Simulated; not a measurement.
The numbers below are computed, except where a source is named.
Ionisation ladder of lithium, from Li to Li2+. Each ion is in the ground configuration listed by NIST, and IE = E(next ion) - E(this ion), with E = 0 for the bare nucleus. Code: a radial shooting solver on a logarithmic mesh with Libxc functionals. Model: scalar-relativistic Kohn-Sham, PBE, spin-polarised, spherical densities, finite nucleus; open shells are filled with parallel spins first; Fermi nuclear charge, rms radius 2.444 fm.

| species | configuration | E (hartree) | IE, Delta-SCF (eV) | IE, NIST (eV) | kind | error (eV) |
|---|---|---|---|---|---|---|
| Li | [He] 2s1 | -7.46301 | 5.591 | 5.392 | exp. | +0.199 |
| Li+ | [He] | -7.25756 | 75.368 | 75.640 | theory | -0.272 |
| Li2+ | 1s1 | -4.48784 | 122.12 | 122.45 | theory | -0.3 |

Reference values: NIST Atomic Spectra Database (exp. = measured, semi-emp. = semi-empirical, theory = theoretical value adopted there). The ionisation energy per charge of the ion left behind rises most, in proportion, at Li+ ([He]), from 5.591 to 37.684 eV.

Run times: 3 timed runs behind this needed 0.02 to 0.06 s of wall time each, on one thread (processor not recorded).
